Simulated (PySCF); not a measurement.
What settings do to a single point of [Eu(NO2)2]+

The sound run of [Eu(NO2)2]+ (singlet in the valence; each metal's 4f electrons, 6 of them, lie in its core potential, out of spins and levels) uses PySCF 2.14.0, RKS PBE, Eu lcecp-1-SVP with ECP52, O def2-SVP, N def2-SVP; non-relativistic Hamiltonian with scalar-relativistic core potentials where named; density fitting; no spin-orbit coupling, grid (50, 194), threshold 1e-8 Eh and 55 cycles, at the relaxed geometry:

```xyz
7

Eu    0.0000    0.0000    0.0000
O     0.7583    0.7583    2.0432
O    -0.7583   -0.7583    2.0432
N     0.0000    0.0000    2.7580
O     0.7583   -0.7583   -2.0432
O    -0.7583    0.7583   -2.0432
N     0.0000    0.0000   -2.7580
```

There Eu1 has a Mulliken charge of 1.45 e and the dipole about the centre of mass is 0.00 D. Each run below changes one thing and starts from free metal ions and neutral atoms unless it says otherwise; with 55 cycles, smearing, a level shift and second-order steps follow where DIIS fails, and their cycles count. Energy shifts count from the sound run. On f atoms grids over 110 angular points are at least (60, 302).

```tsv
change	outcome	cycles	energy shift (eV)	largest force component (eV/Å)	charge on Eu1 (e)	dipole about the centre of mass (D)
grid (30, 86)	converged	10	0.0984	0.07	1.45	0.00
threshold 1e-05	converged	8	0.0000	0.00	1.45	0.00
```

(1) One further run converged with energy shift (eV) 0.63, largest force component (eV/Å) 2.92, charge on Eu1 (e) 1.51, dipole about the centre of mass (D) 0.00. Which change was it?
A. charge changed by +4, spin kept, limit 78 cycles
B. start from the bare core Hamiltonian, limit 68 cycles
C. all coordinates × 1.05

(2) And the other changes listed?

Forces carry noise of the integration grid, about 0.01 to 0.03 eV/Å.

A frequency check found unstable modes (2, the lowest at -28 cm⁻¹), so the relaxed geometry is a saddle point, or these are noise. An lcecp potential fixes the number of 4f electrons, so in runs with it no electron can move into or out of that shell.

Answers

(1) C.

(2) 
```
                                               change        outcome  cycles  energy shift (eV)  largest force component (eV/Å)  charge on Eu1 (e)  dipole about the centre of mass (D)
     charge changed by +4, spin kept, limit 78 cycles  not converged      78                  –                               –                  –                                    –
start from the bare core Hamiltonian, limit 68 cycles      converged      21             0.0000                            0.00               1.45                                 0.00
```

Timing: 7 timed runs behind this (inputs of 7 atoms; 1 unconverged or failed) lasted 4.2 to 25 s of wall time each (median 8.3 s), on 2 threads of Arm Neoverse V2. The hosts were shared, so the times are rough.
